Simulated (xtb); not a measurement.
xtb input (GFN2-xTB):

```bash
xtb mol.xyz --gfn 2 --sp --chrg 1 --uhf 1
```
mol.xyz:
```
2

Hf    -0.00000000    -0.00000000    -0.17333918
O      0.00000000     0.00000000     1.56005259
```

Output:

```
-----------------------------------------------------------
     |                   =====================                   |
     |                           x T B                           |
     |                   =====================                   |
     |                         S. Grimme                         |
     |          Mulliken Center for Theoretical Chemistry        |
     |                    University of Bonn                     |
      -----------------------------------------------------------

   xtb is free software: you can redistribute it and/or modify it under
   the terms of the GNU Lesser General Public License as published by
   the Free Software Foundation, either version 3 of the License, or
   (at your option) any later version.

   xtb is distributed in the hope that it will be useful,
   but WITHOUT ANY WARRANTY; without even the implied warranty of
   MERCHANTABILITY or FITNESS FOR A PARTICULAR PURPOSE.  See the
   GNU Lesser General Public License for more details.

   Cite this work as:
   * C. Bannwarth, E. Caldeweyher, S. Ehlert, A. Hansen, P. Pracht,
     J. Seibert, S. Spicher, S. Grimme, WIREs Comput. Mol. Sci., 2020, 11,
     e01493. DOI: 10.1002/wcms.1493

   for GFN2-xTB:
   * C. Bannwarth, S. Ehlert and S. Grimme., J. Chem. Theory Comput., 2019,
     15, 1652-1671. DOI: 10.1021/acs.jctc.8b01176
   for GFN1-xTB:
   * S. Grimme, C. Bannwarth, P. Shushkov, J. Chem. Theory Comput., 2017,
     13, 1989-2009. DOI: 10.1021/acs.jctc.7b00118
   for GFN0-xTB:
   * P. Pracht, E. Caldeweyher, S. Ehlert, S. Grimme, ChemRxiv, 2019, preprint.
     DOI: 10.26434/chemrxiv.8326202.v1
   for GFN-FF:
   * S. Spicher and S. Grimme, Angew. Chem. Int. Ed., 2020, 59, 15665-15673.
     DOI: 10.1002/anie.202004239

   for ALPB and GBSA implicit solvation:
   * S. Ehlert, M. Stahn, S. Spicher, S. Grimme, J. Chem. Theory Comput.,
     2021, 17, 4250-4261. DOI: 10.1021/acs.jctc.1c00471

   for ddCOSMO and CPCM-X implicit solvation:
   * M. Stahn, S. Ehlert, S. Grimme, J. Phys. Chem. A,
     2023, XX, XXXX-XXXX. DOI: 10.1021/acs.jpca.3c04382

   for DFT-D4:
   * E. Caldeweyher, C. Bannwarth and S. Grimme, J. Chem. Phys., 2017,
     147, 034112. DOI: 10.1063/1.4993215
   * E. Caldeweyher, S. Ehlert, A. Hansen, H. Neugebauer, S. Spicher,
     C. Bannwarth and S. Grimme, J. Chem. Phys., 2019, 150, 154122.
     DOI: 10.1063/1.5090222
   * E. Caldeweyher, J.-M. Mewes, S. Ehlert and S. Grimme, Phys. Chem. Chem. Phys.
     2020, 22, 8499-8512. DOI: 10.1039/D0CP00502A

   for sTDA-xTB:
   * S. Grimme and C. Bannwarth, J. Chem. Phys., 2016, 145, 054103.
     DOI: 10.1063/1.4959605

   in the mass-spec context:
   * V. Asgeirsson, C. Bauer and S. Grimme, Chem. Sci., 2017, 8, 4879.
[...]

         #    Occupation            Energy/Eh            Energy/eV
      -------------------------------------------------------------
         1        2.0000           -0.9914875             -26.9797
         2        2.0000           -0.8262241             -22.4827
         3        2.0000           -0.7557794             -20.5658
         4        2.0000           -0.7557794             -20.5658
         5        1.0000           -0.6615012             -18.0004 (HOMO)
         6                         -0.5451485             -14.8342 (LUMO)
         7                         -0.5451485             -14.8342
         8                         -0.5425840             -14.7645
         9                         -0.5425840             -14.7645
        10                         -0.4971222             -13.5274
       ...                                ...                  ...
        13                         -0.1645661              -4.4781
      -------------------------------------------------------------
                  HL-Gap            0.1163527 Eh            3.1661 eV
             Fermi-level           -0.6559826 Eh          -17.8502 eV

 SCC (total)                   0 d,  0 h,  0 min,  0.004 sec
 SCC setup                      ...        0 min,  0.000 sec (  3.979%)
 Dispersion                     ...        0 min,  0.000 sec (  1.083%)
 classical contributions        ...        0 min,  0.000 sec (  0.616%)
 integral evaluation            ...        0 min,  0.000 sec ( 11.130%)
 iterations                     ...        0 min,  0.003 sec ( 68.759%)
 molecular gradient             ...        0 min,  0.000 sec ( 10.523%)
 printout                       ...        0 min,  0.000 sec (  3.405%)

         :::::::::::::::::::::::::::::::::::::::::::::::::::::
         ::                     SUMMARY                     ::
         :::::::::::::::::::::::::::::::::::::::::::::::::::::
         :: total energy              -4.944771844968 Eh    ::
         :: gradient norm              0.077727633156 Eh/a0 ::
         :: HOMO-LUMO gap              3.166117793555 eV    ::
         ::.................................................::
         :: SCC energy                -4.967256082139 Eh    ::
         :: -> isotropic ES            0.096335544129 Eh    ::
         :: -> anisotropic ES          0.004412326576 Eh    ::
         :: -> anisotropic XC         -0.009973715269 Eh    ::
         :: -> dispersion             -0.000549762059 Eh    ::
         :: repulsion energy           0.022484237171 Eh    ::
         :: add. restraining           0.000000000000 Eh    ::
         :: total charge               1.000000000000 e     ::
         :::::::::::::::::::::::::::::::::::::::::::::::::::::

           -------------------------------------------------
          |                Property Printout                |
           -------------------------------------------------

    * Orbital Energies and Occupations

         #    Occupation            Energy/Eh            Energy/eV
      -------------------------------------------------------------
         1        2.0000           -0.9914875             -26.9797
         2        2.0000           -0.8262241             -22.4827
         3        2.0000           -0.7557794             -20.5658
         4        2.0000           -0.7557794             -20.5658
Note: The following floating-point exceptions are signalling: IEEE_UNDERFLOW_FLAG IEEE_DENORMAL
normal termination of xtb
         5        1.0000           -0.6615012             -18.0004 (HOMO)
         6                         -0.5451485             -14.8342 (LUMO)
         7                         -0.5451485             -14.8342
         8                         -0.5425840             -14.7645
         9                         -0.5425840             -14.7645
        10                         -0.4971222             -13.5274
        11                         -0.4764751             -12.9655
        12                         -0.4764751             -12.9655
        13                         -0.1645661              -4.4781
      -------------------------------------------------------------
                  HL-Gap            0.1163527 Eh            3.1661 eV
             Fermi-level           -0.6559826 Eh          -17.8502 eV

     #   Z          covCN         q      C6AA      α(0)
     1  72 Hf       0.699     1.105   991.697    86.940
     2   8 O        0.699    -0.105    16.639     5.465

 Mol. C6AA /au·bohr⁶  :       1220.341626
 Mol. C8AA /au·bohr⁸  :     214262.162829
 Mol. α(0) /au        :         92.405728

Wiberg/Mayer (AO) data.
largest (>0.10) Wiberg bond orders for each atom

 ---------------------------------------------------------------------------
     #   Z sym  total        # sym  WBO       # sym  WBO       # sym  WBO
 ---------------------------------------------------------------------------
     1  72 Hf   2.457 --     2 O    2.457
     2   8 O    2.457 --     1 Hf   2.457
 ---------------------------------------------------------------------------

Topologies differ in total number of bonds
Writing topology from bond orders to xtbtopo.mol

molecular dipole:
                 x           y           z       tot (Debye)
 q only:        0.000       0.000      -0.672
   full:        0.000      -0.000      -1.734       4.408
molecular quadrupole (traceless):
                xx          xy          yy          xz          yz          zz
 q only:        0.398       0.000       0.398       0.000       0.000      -0.796
  q+dip:        0.220       0.000       0.220       0.000       0.000      -0.440
   full:        2.018      -0.000       2.018      -0.000      -0.000      -4.037

           -------------------------------------------------
          | TOTAL ENERGY               -4.944771844968 Eh   |
          | GRADIENT NORM               0.077727633156 Eh/α |
          | HOMO-LUMO GAP               3.166117793555 eV   |
           -------------------------------------------------

------------------------------------------------------------------------
------------------------------------------------------------------------
 total:
 SCF:
```
